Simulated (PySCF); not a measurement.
# What settings do to a single point of [Tl(SH)4]−

The sound run of [Tl(SH)4]− (singlet) uses PySCF 2.14.0, RKS r2SCAN, Tl def2-SVP with ECP60, S def2-SVP, H def2-SVP; non-relativistic Hamiltonian with scalar-relativistic core potentials where named; density fitting; no spin-orbit coupling, grid (50, 194), threshold 1e-8 Eh and 55 cycles, at the relaxed geometry:

```xyz
9

Tl    0.0000    0.0000    0.5281
S     2.5750    0.4959    0.5308
H     2.8805   -0.8144    0.6693
S    -0.4959    2.5750    0.5308
H     0.8144    2.8805    0.6693
S    -2.5750   -0.4959    0.5308
H    -2.8805    0.8144    0.6693
S     0.4959   -2.5750    0.5308
H    -0.8144   -2.8805    0.6693
```

There Tl1 has a Mulliken charge of 0.41 e and the dipole about the centre of mass is 0.32 D. Each run below changes one thing and starts from free metal ions and neutral atoms unless it says otherwise; with 55 cycles, smearing, a level shift and second-order steps follow where DIIS fails, and their cycles count. Energy shifts count from the sound run.

| change | outcome | cycles | energy shift (eV) | largest force component (eV/Å) | charge on Tl1 (e) | dipole about the centre of mass (D) |
| --- | --- | --- | --- | --- | --- | --- |
| all coordinates × 1.05 | converged | 10 | 0.43 | 1.53 | 0.43 | 0.31 |
| spin (2S) set to 12, limit 77 cycles | converged | 21 | 29.58 | 6.15 | -1.41 | 0.41 |
| grid (40, 110) | converged | 9 | -0.0175 | 0.01 | 0.41 | 0.32 |
| start from the bare core Hamiltonian, limit 84 cycles | converged | 14 | 0.0000 | 0.01 | 0.41 | 0.32 |

(1) How does the run with this change end: threshold 0.0001?

Unsound on purpose, so not properties of the compound: spin (2S) set to 12, limit 77 cycles.

Forces carry noise of the integration grid, about 0.01 to 0.03 eV/Å.

No frequency check is given that shows the relaxed geometry to be a minimum.

Results:

(1) outcome converged, cycles 7, energy shift (eV) 0.0000, largest force component (eV/Å) 0.01, charge on Tl1 (e) 0.41, dipole about the centre of mass (D) 0.31.

Cost: 7 timed runs behind this (inputs of 9 atoms) took 7.7 s to 3.7 min of wall time each (median 15 s), on 2 threads of Intel Xeon Platinum 8488C (Sapphire Rapids). The hosts were shared with other jobs, which can slow a run.
